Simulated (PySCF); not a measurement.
From one molecule to another.

First species: C₅H₁₃BN₂.
Cartesian coordinates in Å at the PBE0-D3(BJ)/def2-SVP level; atoms count from 1:
```
atom  x, y, z in Å
C1    -2.511   -0.615    0.587
C2    -2.180    0.641   -0.206
C3    -1.007    0.454   -1.168
B4     0.389    0.169   -0.486
N5     0.783    0.542    0.831
C6     2.082   -0.018    1.147
C7     2.679   -0.338   -0.234
N8     1.511   -0.477   -1.080
H9    -1.642   -0.953    1.174
H10   -2.793   -1.444   -0.083
H11   -3.347   -0.453    1.285
H12   -3.078    0.966   -0.760
H13   -1.952    1.467    0.491
H14   -0.886    1.363   -1.787
H15   -1.236   -0.354   -1.887
H16    0.175    0.820    1.587
H17    2.726    0.676    1.715
H18    1.993   -0.945    1.749
H19    3.301   -1.249   -0.204
H20    3.334    0.492   -0.569
H21    1.638   -0.676   -2.061
```

Second species: Fe(SbH3)(CO)4, C₄H₃FeO₄Sb (singlet state).
Bonds: Fe1–Sb2, Fe1–C6, Fe1–C8, Fe1–C10, Fe1–C12, C6–O7, C8–O9, C10–O11, C12–O13. Hydrogens: H3, H4, H5 on Sb2.

Levels: PBE0/def2-SVPD for HOMO energy, LUMO energy, HOMO–LUMO gap and static isotropic polarisability; TDDFT PBE0/def2-SVPD for lowest singlet excitation; TDA PBE0/def2-SVPD for lowest triplet excitation (Tamm–Dancoff); ΔSCF PBE0/def2-SVPD for vertical ionisation energy. Geometries: PBE0-D3(BJ)/def2-SVP. All species are isolated and taken at one optimised geometry (atoms past krypton carry core potentials, spin–orbit coupling is left out); the electronic structure was computed with PySCF and density fitting.

Q: Which has the higher S1 energy?

A: The first: 5.36 eV against 3.15 eV, a difference of 2.21 eV.

Q: Which has the higher LUMO energy?

A: The first: 0.44 eV against -1.74 eV, a difference of 2.18 eV.

Q: Which has the higher HOMO energy?

A: The first: -6.07 eV against -6.86 eV, a difference of 0.79 eV.

Q: Which has the higher T1 energy?

A: The first: 5.22 eV against 2.61 eV, a difference of 2.61 eV.

Q: Which of the two has the higher static isotropic polarisability, and by how much?

A: The second: 130.4 au against 88.3 au, a difference of 42.1 au.

Q: Which of the two has the higher HOMO–LUMO gap, and by how much?

A: The first: 6.51 eV against 5.12 eV, a difference of 1.39 eV.

On the first: The 10 singlets span 5.36 to 7.56 eV, and their oscillator strengths add up to 0.12. The ΔSCF ionisation energy exceeds −ε(HOMO) by 1.93 eV with PBE0.

On the second: 2 of the 15 computed singlets lie in the visible range (750 to 380 nm, 1.65 to 3.26 eV), with an oscillator strength of 0.000 in sum. The principal polarisabilities are 121.1, 121.5 and 148.5 au; their mean is the isotropic value. Atoms past krypton carry effective core potentials; spin–orbit coupling is left out.

One conformer stands for the species.

Of two timed runs behind this (TDDFT PBE0/def2-SVPD; inputs of 13 to 21 atoms), the shorter needed 5 min of wall time and the longer 9 min, on one thread of Arm Neoverse V2 or Intel Xeon at 2.5 GHz. The hosts were shared, so the times are rough.
